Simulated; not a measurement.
Reactions of `CBC#CCC`.

Computed with an electronic-structure code on PBE0-D4/def2-TZVP structures; ΔE is electronic, products minus reactants. CCSD(T)/CBS adds triple-zeta CCSD(T) − MP2 to the extrapolated MP2 energy (def2 sets, frozen cores). This one scheme is used for every species. Double bonds are as drawn, so ΔE can hold a change between cis and trans. Functionals use def2-TZVPP. For Br outer-core shells are correlated without core-valence functions, which leaves a few kJ/mol of doubt a bond. Scalar relativity is left out up to krypton. One conformer a species, not always the lowest.

```json
{"reaction": "`CBC#CCC` + `COC(C)=O` → `CBOC(C)=O` + `CC#CCC`", "CCSD(T)/CBS(def2) (eV)": "-1.19"}
{"reaction": "`CBC#CCC` + `BS[SiH3]` → `BS[SiH2]BC` + `C#CCC`", "CCSD(T)/CBS(def2) (eV)": "?"}
{"reaction": "`CBC#CCC` + `F/C=C/Br` → `CB/C=C/Br` + `CCC#CF`", "CCSD(T)/CBS(def2) (eV)": "0.90"}
{"reaction": "`CBC#CCC` + CH₃OH → `CBOC` + `C#CCC`", "CCSD(T)/CBS(def2) (eV)": "?"}
{"reaction": "`CBC#CCC` + NH₃ → `CBN` + `C#CCC`", "CCSD(T)/CBS(def2) (eV)": "?"}
{"reaction": "`CBC#CCC` + `CC=S` → `CBC=S` + `CC#CCC`", "CCSD(T)/CBS(def2) (eV)": "0.45"}
{"reaction": "`CBC#CCC` + CH₄ → `BC` + `CC#CCC`", "CCSD(T)/CBS(def2) (eV)": "0.98"}
{"reaction": "`CBC#CCC` + `CCS` → `CBSCC` + `C#CCC`", "CCSD(T)/CBS(def2) (eV)": "-0.43"}
{"reaction": "`CBC#CCC` + `C[SiH2]C` → `CBC[SiH2]C` + `C#CCC`", "CCSD(T)/CBS(def2) (eV)": "0.39"}
```

Fill in the missing values. (Estimate.)

The program gave: `CBC#CCC` + `BS[SiH3]` → `BS[SiH2]BC` + `C#CCC`: +0.79 eV; `CBC#CCC` + CH₃OH → `CBOC` + `C#CCC`: -0.96 eV; `CBC#CCC` + NH₃ → `CBN` + `C#CCC`: -0.81 eV.

Largest T1 diagnostic: 0.019, for `CBC=S`.

Wall-clock times of runs on species here (4 to 16 atoms): PBE0-D4/def2-TZVPP single point (22 runs), 0.25 to 17 s each; PBE0-D4/def2-TZVP relaxation (22 runs), 0.85 s to 2 min each; CCSD(T)/def2-TZVPP single point (22 runs), 0.55 s to 20 min each; PBE0-D4/def2-TZVP vibrational analysis (17 runs), 1.7 s to 3.1 min each. They ran on 2 to 4 threads of various AMD EPYC, Arm Neoverse and Intel Xeon processors (where recorded). Some hosts were shared, so the times are rough. The program was a development build.
